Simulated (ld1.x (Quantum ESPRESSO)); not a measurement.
**Building the RRKJ potential for erbium (Er) (PBE, scalar-relativistic).**

Input for ld1.x (Quantum ESPRESSO) 7.5:

```
&input
   title='Er', zed=68., rel=1, dft='PBE', iswitch=3,
   config='[Xe] 4f11 5d1 6s2 6p0',
   nld=4, rlderiv=2.90, eminld=-6.0, emaxld=5.0, deld=0.02
 /
 &inputp
   pseudotype=2, tm=.false., rho0=0.001, lloc=0,
   nlcc=.false.,
   file_pseudopw='Er.UPF', file_wfcaegen='ae.wfc', file_wfcncgen='nc.wfc', file_beta='beta', file_chi='chi'
 /
4
5P  2  1   6.00   0.00  0.55  0.55  0.0
5D  3  2   1.00   0.00  2.65  2.65  0.0
4F  4  3  11.00   0.00  0.75  0.75  0.0
5S  1  0   2.00   0.00  1.65  1.65  0.0
 &test
   configts(1)='4f11 5s2 5p6 5d1 6s2 6p0'
 /
```

Command:

```bash
ld1.x < Er.in > Er.out
```

Resulting log (shortened: banner, matrices, multipoles, cross overlaps and the repeated all-electron block are left out):

```
[... start of the log left out ...]
     Exc  =    -554.488413 Ry,    -277.244206 Ha,   -7544.199187 eV

     normalization and overlap integrals

     s(1S/1S) =  1.000000  <r> =   0.0204  <r2> =    0.0006  r(max) =   0.0128
     s(2S/2S) =  1.000000  <r> =   0.0865  <r2> =    0.0088  r(max) =   0.0728
     s(2P/2P) =  1.000000  <r> =   0.0767  <r2> =    0.0072  r(max) =   0.0596
     s(3S/3S) =  1.000000  <r> =   0.2253  <r2> =    0.0580  r(max) =   0.2081
     s(3P/3P) =  1.000000  <r> =   0.2245  <r2> =    0.0584  r(max) =   0.2030
     s(4S/4S) =  1.000000  <r> =   0.5076  <r2> =    0.2909  r(max) =   0.4750
     s(4P/4P) =  1.000000  <r> =   0.5383  <r2> =    0.3297  r(max) =   0.4931
     s(3D/3D) =  1.000000  <r> =   0.2038  <r2> =    0.0487  r(max) =   0.1662
     s(5S/5S) =  1.000000  <r> =   1.2355  <r2> =    1.7187  r(max) =   1.0975
     s(5P/5P) =  1.000000  <r> =   1.4604  <r2> =    2.4290  r(max) =   1.2592
     s(4D/4D) =  1.000000  <r> =   0.5819  <r2> =    0.3930  r(max) =   0.5120
     s(4F/4F) =  1.000000  <r> =   0.7765  <r2> =    0.8000  r(max) =   0.5056
     s(5D/5D) =  1.000000  <r> =   2.8729  <r2> =   10.4569  r(max) =   1.8785
     s(6S/6S) =  1.000000  <r> =   3.7875  <r2> =   16.3532  r(max) =   3.2155
     s(6P/6P) =  1.000000  <r> =   5.4935  <r2> =   35.0406  r(max) =   4.3951

     ------------------------ End of All-electron run ------------------------

     --------------------- Generating NC pseudopotential ---------------------

      Generating local pot.: lloc=0, matching radius rcloc =   1.6500

      Wfc   5P  rcut= 0.552  Estimated cut-off energy=      633.63 Ry
     l=   1 Node at 0.10597970
      This function has    1 nodes for 0 < r <    0.552

 %%%%%%%%%%%%%%%%%%%%%%%%%%%%%%%%%%%%%%%%%%%%%%%%%%%%%%%%%%%%%%%%%%%%%%%%%%%%%%
     Error in routine compute_phi (1):
     phi has nodes before r_c
 %%%%%%%%%%%%%%%%%%%%%%%%%%%%%%%%%%%%%%%%%%%%%%%%%%%%%%%%%%%%%%%%%%%%%%%%%%%%%%

     stopping ...
```

The run stopped because the RRKJ expansion in Bessel functions gave a pseudo-wave with a node inside its radius.

The run took about 0.16 s on one core of a shared server CPU.
